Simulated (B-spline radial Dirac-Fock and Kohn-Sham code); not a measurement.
# Conversion-electron coefficients: Th, 203 keV

Z = 90 (thorium), transition energy 203 keV. Method: a Dirac-Hartree-Slater potential of the neutral atom with a Latter tail (no hole, which puts coefficients of high multipoles low close above an edge), finite nucleus with surface currents. Computed with a B-spline atomic structure program. Subshells that would emit electrons below 1 keV are left out.

Input of the calculation (task.json; shells as n, l, electrons):

```json
{"items": [{
  "Z": 90,
  "q": 0,
  "cfg": [[1, 0, 2], [2, 0, 2], [2, 1, 6], [3, 0, 2], [3, 1, 6], [3, 2, 10], [4, 0, 2], [4, 1, 6], [4, 2, 10], [4, 3, 14], [5, 0, 2], [5, 1, 6], [5, 2, 10], [6, 0, 2], [6, 1, 6], [6, 2, 2], [7, 0, 2]],
  "A": 232,
  "rrms": 5.7848,
  "do": "conversion",
  "gamma": [203.0],
  "edges": {"K": 109651.0, "L1": 20472.0, "L2": 19693.0, "L3": 16300.0, "M1": 5182.0, "M2": 4830.0, "M3": 4046.0, "M4": 3491.0, "M5": 3332.0, "N1": 1330.0, "N2": 1168.0, "N3": 966.4, "N4": 712.1, "N5": 675.2, "N6": 342.4, "N7": 333.1, "O1": 290.0, "O2": 229.0, "O3": 182.0, "O4": 92.5, "O5": 85.4}
}]}
```

Launch: `python xray2_run.py task.json out`

| subshell | electron energy (keV) | E1 | E3 | M1 | M4 | M5 |
| --- | --- | --- | --- | --- | --- | --- |
| K | 93.35 | 0.0721 | 0.346 | 2.01 | 39.7 | 88.6 |
| L1 | 182.53 | 0.00918 | 0.284 | 0.339 | 46.5 | 224 |
| L2 | 183.31 | 0.00309 | 3.18 | 0.0416 | 11.9 | 69.5 |
| L3 | 186.70 | 0.00228 | 1.26 | 0.00200 | 73.8 | 656 |
| M1 | 197.82 | 0.00211 | 0.0870 | 0.0807 | 14.2 | 75.5 |
| M2 | 198.17 | 0.000763 | 0.896 | 0.0111 | 3.71 | 22.9 |
| M3 | 198.95 | 0.000594 | 0.364 | 0.000544 | 24.3 | 233 |
| M4 | 199.51 | 2.39e-05 | 0.00951 | 2.26e-05 | 0.591 | 7.26 |
| M5 | 199.67 | 2.60e-05 | 0.0106 | 1.38e-05 | 0.781 | 16.9 |
| N1 | 201.67 | 0.000568 | 0.0251 | 0.0219 | 4.11 | 22.3 |
| N2 | 201.83 | 0.000203 | 0.245 | 0.00300 | 1.04 | 6.53 |
| N3 | 202.03 | 0.000157 | 0.0990 | 0.000146 | 6.82 | 66.4 |
| N4 | 202.29 | 7.09e-06 | 0.00289 | 6.77e-06 | 0.185 | 2.29 |
| N5 | 202.32 | 7.68e-06 | 0.00322 | 4.09e-06 | 0.243 | 5.32 |
| N6 | 202.66 | 4.39e-08 | 5.78e-06 | 2.49e-08 | 0.000634 | 0.0179 |
| N7 | 202.67 | 5.60e-08 | 3.16e-06 | 2.57e-08 | 0.000131 | 0.0125 |
| total |  | 0.0914 | 6.91 | 2.51 | 232 | 1530 |

Question: For a pure M1 transition, what fraction of decays emits a photon?

Answer: 1/(1 + α) = 0.285 with the total α = 2.51; the total includes the outer subshells that are not listed.
